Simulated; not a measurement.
No V, configuration [Rn] 5f12 (the NIST ground configuration). Calculated with a radial shooting solver on a logarithmic mesh with Libxc functionals: Dirac Kohn-Sham, LDA (Slater exchange, Perdew-Wang correlation), spin-unpolarised, spherical densities, finite nucleus; open shells fill j = l - 1/2 first; Fermi nuclear charge, rms radius 5.9 fm (estimated from 0.836 A^(1/3) + 0.57 fm).

Unscreened Slater integrals over Kohn-Sham orbitals (cm^-1). Large and small components are both included.

| integral | value |
|---|---|
| F0(5f7/2,5f7/2) | 201110 |
| F2(5f7/2,5f7/2) | 100340 |
| F4(5f7/2,5f7/2) | 65785 |
| F6(5f7/2,5f7/2) | 48418 |
| F0(5f7/2,5f5/2) | 203790 |
| F2(5f7/2,5f5/2) | 101690 |
| F4(5f7/2,5f5/2) | 66706 |
| G2(5f7/2,5f5/2) | 101500 |
| G4(5f7/2,5f5/2) | 66602 |
| G6(5f7/2,5f5/2) | 49039 |
| F0(5f7/2,6p3/2) | 149230 |
| F2(5f7/2,6p3/2) | 62329 |
| G2(5f7/2,6p3/2) | 35965 |
| G4(5f7/2,6p3/2) | 27319 |
| F0(5f7/2,6p1/2) | 168740 |
| G4(5f7/2,6p1/2) | 40304 |
| F0(5f5/2,5f5/2) | 206570 |
| F2(5f5/2,5f5/2) | 103190 |
| F4(5f5/2,5f5/2) | 67749 |
| F0(5f5/2,6p3/2) | 150160 |
| F2(5f5/2,6p3/2) | 61499 |
| G2(5f5/2,6p3/2) | 34060 |
| G4(5f5/2,6p3/2) | 26093 |
| F0(5f5/2,6p1/2) | 170130 |
| G2(5f5/2,6p1/2) | 53078 |
| F0(6p3/2,6p3/2) | 129120 |
| F2(6p3/2,6p3/2) | 71023 |
| F0(6p3/2,6p1/2) | 138830 |
| G2(6p3/2,6p1/2) | 68994 |
| F0(6p1/2,6p1/2) | 152490 |

Run time: the calculation behind this took 0.17 s on one thread (processor not recorded).
